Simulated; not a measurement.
Reactions of `[Cl][InH][Cl]`.

Isolated molecules relaxed with PBE0-D4/def2-TZVP; ΔE leaves out vibrations. CBS: MP2 limit from def2 TZ/QZ plus the TZ coupled-cluster correction, frozen cores. This one scheme is used for every species, atoms too. No spin–orbit coupling; open shells (•) take unrestricted orbitals. Spin–orbit coupling would lower the free atoms: a little for Cl; strongly for In. def2 core potentials past Kr. For Br, Ga, Ge, I, In, Sn outer-core shells are correlated without core-valence functions, so the limit isn't a true one: a few kJ/mol of doubt a bond, and 10 to 20 or more in all where bonds break to atoms. Scalar relativity is left out up to krypton. Each species was taken in one conformer, which may not be the lowest.

| reaction | MP2/CBS(def2) (eV) | HF/CBS(def2) (eV) |
| --- | --- | --- |
| `[Cl][InH][Cl]` + `[Cl][Ga]([Cl])[I]` → `[Cl][InH][I]` + `[Cl][Ga]([Cl])[Cl]` | -0.14 | -0.16 |
| `[Cl][InH][Cl]` + `COB(F)S` → `C[O][In]([Cl])[Cl]` + `FBS` | 1.16 | 1.40 |
| `[Cl][InH][Cl]` → 2 Cl• + H• + In• | 9.88 | 7.12 |
| `[Cl][InH][Cl]` + `C[SiH2][SnH2][CH3]` → `[CH3][SnH2][SiH2][InH][Cl]` + `CCl` | 1.34 | 1.56 |
| `[Cl][InH][Cl]` + `C=CCC1CO1` → `C=C[CH2][InH][Cl]` + `ClC1CO1` | 1.54 | 1.91 |
| `[Cl][InH][Cl]` + `CC(C)N` → `CC(C)[NH][InH][Cl]` + HCl | 0.92 | 1.37 |
| `[Cl][InH][Cl]` + `CB(Cl)N=C=O` → `O=C=[N][InH][Cl]` + `CB(Cl)Cl` | 0.66 | 0.84 |
| `[Cl][InH][Cl]` + `BrC1CCCC1` → `[Cl][In]([Cl])[Br]` + `C1CCCC1` | -1.65 | -1.84 |
| `[Cl][InH][Cl]` + `C=C=C[CH2][GeH3]` → `[Cl][InH][GeH3]` + `C=C=CCCl` | 1.16 | 1.22 |
| `[Cl][InH][Cl]` + CH₃OH → `C[O][InH][Cl]` + HCl | 0.87 | 1.14 |

Q: Give the CCSD(T)/CBS values in the same order. (Estimate.)

A: The calculation gave: -0.13, 1.19, 9.68, 1.30, 1.58, 0.95, 0.68, -1.63, 1.12, 0.86 eV.

Largest T1 diagnostic: 0.016, for `O=C=[N][InH][Cl]`.

Wall-clock times of runs on species here (2 to 15 atoms): PBE0-D4/def2-TZVP relaxation (27 runs), 0.65 s to 3.6 min each on 2 to 4 threads, plus one NVIDIA H100 GPU for 6 of the runs; PBE0-D4/def2-TZVP vibrational analysis (21 runs), 1.5 s to 4 min each on 2 to 4 threads, plus one NVIDIA H100 GPU for 2 of the runs. They ran on various AMD EPYC, Arm Neoverse and Intel Xeon processors (where recorded). Some hosts and some GPUs were shared, and the program was a development build.
